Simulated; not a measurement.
A set of 12 reactions (group exchange), with CCSD(T)/CBS values in kJ/mol:

| reaction | ΔE |
| --- | --- |
| `O[Si]1([SeH])CN1` + `CC(C)=N` → `CC(=N)C[SeH]` + `O[SiH]1CN1` | 106.1 |
| `C[B]([GeH3])[SeH]` + `COC` → `COC[SeH]` + `C[BH][GeH3]` | 135.3 |
| `[GeH3][SiH2][GeH3]` + `O[SiH2][SiH3]` → `O[SiH]([SiH3])[GeH3]` + `[SiH3][GeH3]` | 5.3 |
| `N#CC#CC#N` + `CB(N)[SiH3]` → `CB(N)[SiH2]C#N` + `C#CC#N` | -74.5 |
| `C[Si](N)(N)[SiH3]` + CH₄ → `C[Si](C)(N)N` + SiH₄ | -6.5 |
| `C[S][Al]([F])[Cl]` + `F/C=C(\F)C(F)F` → `C[S][AlH][Cl]` + `F/C=C(\F)C(F)(F)F` | 216.6 |
| `C[NH][AlH2]` + `CC(O)F` → `[CH3][AlH2]` + `CNC(O)F` | 100.8 |
| `C[O][In]([Cl])[Br]` + CH₄ → `[CH3][In]([Cl])[Br]` + CH₃OH | 27.4 |
| `C#COC[SiH3]` + `COB[SiH3]` → `[SiH3]BOC[SiH3]` + `C#COC` | 2.0 |
| `BS[SiH2][SiH2][SiH3]` + CH₄ → `BS[SiH2][SiH2]C` + SiH₄ | 18.0 |
| `[CH3][GeH]([NH2])[OH]` + `CCCCCC` → `CCCC(C)CC` + `[NH2][GeH2][OH]` | 40.9 |
| `C[O][AlH][GeH3]` + `BC` → `B[CH2][AlH][GeH3]` + CH₃OH | 101.8 |

Isolated molecules relaxed with PBE0-D4/def2-TZVP; ΔE leaves out vibrations. CCSD(T)/CBS is the MP2 limit (def2-TZVPP, def2-QZVPP) plus CCSD(T) − MP2 in def2-TZVPP, frozen cores. This one scheme is used for every species. Double bonds are as drawn, so ΔE can hold a change between cis and trans. DFT in def2-TZVPP. B3LYP here is the variant with VWN-RPA as its local correlation; programs differ in this. Elements past krypton have def2 core potentials. For Br, Ge, In, Se outer-core shells are correlated without core-valence functions, which leaves a few kJ/mol of doubt a bond. Scalar relativity is left out up to krypton. Each species was taken in one conformer, which may not be the lowest.

Q: Give the mean, mean absolute and largest difference (level minus CCSD(T)/CBS, kJ/mol) for: PBE-D4, r2SCAN-D4, PBE0-D4, B3LYP-D4, ωB97M-V, B2PLYP, PBE0, SCS-MP2/def2-TZVPP, CCSD/def2-TZVPP, CCSD(T)/def2-TZVPP, HF/def2-QZVPP, MP2/def2-QZVPP, HF/CBS(def2), CCSD/CBS(def2). (Best estimate.)

A: the program gave:
```tsv
level	mean	mean absolute	largest
PBE-D4	1.4	9.0	33.3
r2SCAN-D4	2.0	5.6	25.4
PBE0-D4	-0.1	7.4	19.8
B3LYP-D4	1.6	4.1	18.7
ωB97M-V	-3.5	3.9	-14.1
B2PLYP	1.4	3.5	15.4
PBE0	-0.4	7.1	21.4
SCS-MP2/def2-TZVPP	-0.1	3.6	-8.7
CCSD/def2-TZVPP	-1.5	2.7	-5.4
CCSD(T)/def2-TZVPP	-1.0	2.1	-7.5
HF/def2-QZVPP	-2.6	8.0	24.3
MP2/def2-QZVPP	1.4	3.4	9.4
HF/CBS(def2)	-2.6	8.1	24.4
CCSD/CBS(def2)	-0.5	1.8	-5.7
```

The largest T1 diagnostic in the set is 0.015, for `BS[SiH2][SiH2][SiH3]` (customary mark 0.02).

CCSD(T)/CBS is a level of theory with its own doubt, and the functionals carry their triple-zeta basis error, so these figures describe this set and don't rank the functionals.

Wall-clock times of runs on species here (5 to 23 atoms): PBE-D4/def2-TZVPP single point (44 runs), 0.3 to 11 s each on 2 to 8 threads, plus one NVIDIA H100 GPU for 3 of the runs; r2SCAN-D4/def2-TZVPP single point (44 runs), 0.6 to 16 s each on 2 to 8 threads, plus one NVIDIA H100 GPU for 3 of the runs; PBE0-D4/def2-TZVP relaxation (44 runs), 0.85 s to 4.9 min each on 2 to 8 threads, plus one NVIDIA H100 GPU for 4 of the runs; PBE0-D4/def2-TZVP vibrational analysis (30 runs), 1.7 s to 5.1 min each on 2 to 8 threads, plus one NVIDIA H100 GPU for one of the runs. They ran on various AMD EPYC, Arm Neoverse and Intel Xeon processors (where recorded). Some hosts and some GPUs were shared, and the program was a development build.
